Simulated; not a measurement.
Values are calculated unless marked as measured or tabulated.
All-electron atom: Mg in [Ne] 3s2. Code: a radial shooting solver on a logarithmic mesh with Libxc functionals. Model: Dirac Kohn-Sham, exchange-only PBE, spin-unpolarised, spherical densities, finite nucleus; Fermi nuclear charge, rms radius 3.057 fm.

Radial electron density D(r) = 4 pi r^2 rho(r):

```
   r/bohr * D(r) (the largest magnitude, 13.2, reaches the edge; | marks zero)
 0.007828 |  *
  0.01003 |    *
  0.01296 |      *
  0.01661 |          *
  0.02128 |               *
  0.02749 |                      *
  0.03522 |                              *
  0.04514 |                                       *
  0.05784 |                                               *
  0.07472 |                                                     *
  0.09575 |                                                      *
   0.1227 |                                                 *
   0.1572 |                                        *
   0.2031 |                                *
   0.2603 |                              *
   0.3335 |                                    *
   0.4274 |                                           *
   0.5521 |                                            *
   0.7075 |                                    *
   0.9066 |                      *
    1.171 |          *
    1.501 |    *
    1.923 |  *
    2.464 |  *
    3.183 | *
    4.079 |*
    5.228 |*
    6.699 *
    8.653 *
    11.09 *
```

D(r) has 2 maxima, at r = 0.0870, 0.498 bohr, and minima at 0.240 bohr, inside which lie 2.22 electrons.

Timing: the calculation behind this took 0.06 s of wall time on one thread (processor not recorded).
